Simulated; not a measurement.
Values are calculated unless marked as measured or tabulated.
Species: neutral technetium. Configuration: [Ar] 3d10 4s2 4p5.5 4d5 5s2 5d0.5 (fractional occupations, a model configuration). Level of theory: Dirac Kohn-Sham, LDA (Slater exchange, Perdew-Wang correlation), spin-unpolarised, spherical densities, finite nucleus; open shells fill j = l - 1/2 first; Fermi nuclear charge, rms radius 4.4112 fm (a radial shooting solver on a logarithmic mesh with Libxc functionals).

Normalised radial functions P(r) = r R(r) (large component), r in bohr:

r           4p3/2    5s1/2    5p3/2
0.001934   0.0014   0.0217   0.0004
0.002288   0.0019   0.0250   0.0005
0.002706   0.0027   0.0288   0.0007
0.003201   0.0037   0.0330   0.0010
0.003787   0.0051   0.0377   0.0013
0.00448    0.0070   0.0428   0.0018
0.005299   0.0095   0.0483   0.0025
0.006268   0.0130   0.0541   0.0034
0.007415   0.0177   0.0600   0.0046
0.008772   0.0240   0.0657   0.0063
0.01038    0.0323   0.0710   0.0084
0.01227    0.0431   0.0754   0.0113
0.01452    0.0573   0.0782   0.0150
0.01718    0.0753   0.0786   0.0197
0.02032    0.0980   0.0758   0.0256
0.02404    0.1259   0.0689   0.0329
0.02843    0.1592   0.0567   0.0416
0.03363    0.1976   0.0387   0.0516
0.03979    0.2399   0.0146   0.0626
0.04707    0.2831  -0.0151   0.0739
0.05568    0.3228  -0.0484   0.0842
0.06586    0.3521  -0.0820   0.0918
0.07791    0.3619  -0.1108   0.0942
0.09216    0.3421  -0.1284   0.0889
0.109      0.2830  -0.1277   0.0732
0.129      0.1782  -0.1032   0.0456
0.1526     0.0293  -0.0533   0.0064
0.1805    -0.1509   0.0175  -0.0408
0.2135    -0.3358   0.0967  -0.0888
0.2525    -0.4866   0.1645  -0.1273
0.2987    -0.5595   0.1983  -0.1443
0.3534    -0.5180   0.1797  -0.1303
0.418     -0.3460   0.1025  -0.0811
0.4945    -0.0589  -0.0211  -0.0020
0.585      0.2951  -0.1604   0.0920
0.692      0.6438  -0.2724   0.1780
0.8186     0.9113  -0.3154   0.2308
0.9683     1.0419  -0.2640   0.2306
1.145      1.0200  -0.1201   0.1693
1.355      0.8737   0.0863   0.0543
1.603      0.6601   0.3080  -0.0948
1.896      0.4400   0.4966  -0.2520
2.243      0.2574   0.6161  -0.3916
2.653      0.1307   0.6505  -0.4928
3.139      0.0566   0.6039  -0.5420
3.713      0.0205   0.4980  -0.5350
4.392      0.0060   0.3640  -0.4774
5.195      0.0014   0.2339  -0.3854
6.146      0.0002   0.1309  -0.2812
7.27       0.0000   0.0631  -0.1856
8.6        0.0000   0.0259  -0.1107
10.17      0.0000   0.0088  -0.0589
12.03      0.0000   0.0024  -0.0273
14.24      0.0000   0.0005  -0.0107
16.84      0.0000   0.0001  -0.0034
19.92      0.0000   0.0000  -0.0008
23.57      0.0000   0.0000  -0.0002
27.88      0.0000   0.0000  0.0000
32.98      0.0000   0.0000  0.0000
39.01      0.0000   0.0000  0.0000
46.14      0.0000   0.0000  0.0000

4p3/2: eigenvalue -49.278 eV, 2 radial nodes at r = 0.157, 0.509 bohr, <r> = 1.17 bohr, 90 % of the charge inside 1.74 bohr. 5s1/2: eigenvalue -7.860 eV, 4 radial nodes at r = 0.0434, 0.174, 0.482, 1.27 bohr, <r> = 3.06 bohr, 90 % of the charge inside 4.52 bohr. 5p3/2 (empty): eigenvalue -3.396 eV, 3 radial nodes at r = 0.156, 0.496, 1.44 bohr, <r> = 4.09 bohr, 90 % of the charge inside 6.20 bohr.

Timing: the calculation behind this took 0.14 s on one thread of Arm Neoverse V2. The host was shared with other jobs, which can slow a run.
